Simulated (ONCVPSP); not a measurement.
# Before and after: ONCV potential for astatine

```json
{
 "Element": "astatine (At)",
 "Generator": "ONCVPSP 4.0.1",
 "Type": "optimised norm-conserving Vanderbilt (ONCV)",
 "Functional": "BLYP",
 "Relativity": "fully relativistic",
 "Frozen core": "[Kr] 4d10 4f14",
 "Valence charge": "25",
 "Reference configuration": "5s2 5p6 5d10 6s2 6p4.5 (charge +0.5)",
 "Partial waves": "5s+6s: rc 1.30 bohr, ncon 3, nbas 7, qcut 9.6 1/bohr, 2 projectors; 5p+6p: rc 1.25 bohr, ncon 4, nbas 7, qcut 11.9 1/bohr, 2 projectors; 5d: rc 1.20 bohr, ncon 5, nbas 8, qcut 8.3 1/bohr, 2 projectors, debl 0.7 Ha",
 "Local potential": "polynomial inside 1.00 bohr (lpopt 3, dvloc0 1 Ha)",
 "Core correction": "none"
}
```

Open shells are filled in proportion to 2j + 1.

In the d channel the program set the typed energies aside and used -1.539, 0.250 Ha (j = l + 1/2; the other j can differ).

Change: s: qcut 7.2; p: qcut 8.9; d: qcut 6.2.

Cutoffs: the cutoffs (Ha) at which the residual kinetic energy of the hardest occupied pseudo-wave falls to 1 and 0.1 mHa per electron; they do not see the model core or the augmentation charge, which bear on the density cutoff. Errors are all-electron minus pseudo energies relative to the spin-unpolarised reference configuration.

Question: What does the change do?

Answer: The potential gets neither clearly harder nor softer (49 Ha and 138 Ha → 51 Ha and 100 Ha); the d channel sets the loose cutoff, while the largest relative change is in p, which becomes softer; of the 4 tests that both files solve, the error grows in 1 and shrinks in 0 by more than 15 % and 0.3 meV (median size 1.1 → 1.0 meV); neither file shows a bound ghost.

```tsv
quantity	base	changed
cutoff, loose	49 Ha	51 Ha
cutoff, tight	138 Ha	100 Ha
loose cutoff by channel	s 35 Ha, p 49 Ha, d 41 Ha	s 26 Ha, p 36 Ha, d 51 Ha
bound ghosts	none	none
GHOST(+) flags under 300 eV	none	s at 222.0 eV
error for 5s2 5p6 5d10 6s2 6p5, meV [ΔE -4.30 eV]	-0.4	-0.4
error for 5s2 5p6 5d10 6s2 6p4, meV [ΔE 6.25 eV]	+0.5	+0.5
error for 5s2 5p6 5d10 6s2 6p3, meV [ΔE 25.06 eV]	+1.6	+1.6
error for 5s2 5p6 5d9 6s2 6p5, meV [ΔE 41.57 eV]	+4.9	+6.2
s: phases at 1.32 bohr within 0.05 rad from the reference energy up to (Ha; the scan ends near 5)	to the end of the scan	to the end of the scan
p3/2: phases at 1.27 bohr within 0.05 rad from the reference energy up to (Ha; the scan ends near 5)	to the end of the scan	to the end of the scan
p1/2: phases at 1.27 bohr within 0.05 rad from the reference energy up to (Ha; the scan ends near 5)	to the end of the scan	to the end of the scan
d5/2: phases at 1.22 bohr within 0.05 rad from the reference energy up to (Ha; the scan ends near 5)	to the end of the scan	to the end of the scan
d3/2: phases at 1.22 bohr within 0.05 rad from the reference energy up to (Ha; the scan ends near 5)	to the end of the scan	to the end of the scan
```

Timing: of two timed runs behind this, the shorter took 4.9 s of wall time and the longer 5 s, on one thread (processor not recorded).
